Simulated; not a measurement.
Reactions of CH₇AlO₂Si (`[CH3][AlH][O][SiH2]O`).

Computed with an electronic-structure code on PBE0-D4/def2-TZVP structures; ΔE is electronic, products minus reactants. CCSD(T)/CBS adds triple-zeta CCSD(T) − MP2 to the extrapolated MP2 energy (def2 sets, frozen cores). This one scheme is used for every species. Functionals use def2-TZVPP. For Ge outer-core shells are correlated without core-valence functions, which leaves a few kJ/mol of doubt a bond. Scalar relativity is left out up to krypton. One conformer a species, not always the lowest.

```csv
reaction,CCSD(T)/CBS(def2) (eV)
`[CH3][AlH][O][SiH2]O` + `C[NH][GeH3]` → `C[N]([GeH3])[SiH2]O` + `[CH3][AlH][OH]`,0.57
`[CH3][AlH][O][SiH2]O` + `F[SiH2]C[SiH2]Cl` → `[CH3][AlH][CH2][SiH2]F` + `O[SiH2]O[SiH2]Cl`,0.40
`[CH3][AlH][O][SiH2]O` + `N#[C][AlH2]` → `[CH3][AlH][C]#N` + `O[SiH2][O][AlH2]`,-0.02
`[CH3][AlH][O][SiH2]O` + `CO[SiH](O)Cl` → `[CH3][AlH][Cl]` + `CO[SiH](O)O[SiH2]O`,?
`[CH3][AlH][O][SiH2]O` + `[CH3][Al]([NH2])[Cl]` → `C[NH][Al]([CH3])[Cl]` + `O[SiH2][O][AlH2]`,0.95
```

**Question.** Fill in the missing values. (An estimate is asked.)

**Answer.** Computed: `[CH3][AlH][O][SiH2]O` + `CO[SiH](O)Cl` → `[CH3][AlH][Cl]` + `CO[SiH](O)O[SiH2]O`: -0.36 eV.

Largest T1 diagnostic: 0.013, for `N#[C][AlH2]`.

Wall-clock times of runs on species here: PBE0-D4/def2-TZVP vibrational analysis (11 runs), 58 s to 3.3 min each. They ran on 2 to 4 threads of various AMD EPYC and Arm Neoverse processors (where recorded). Some shared hosts; development build.
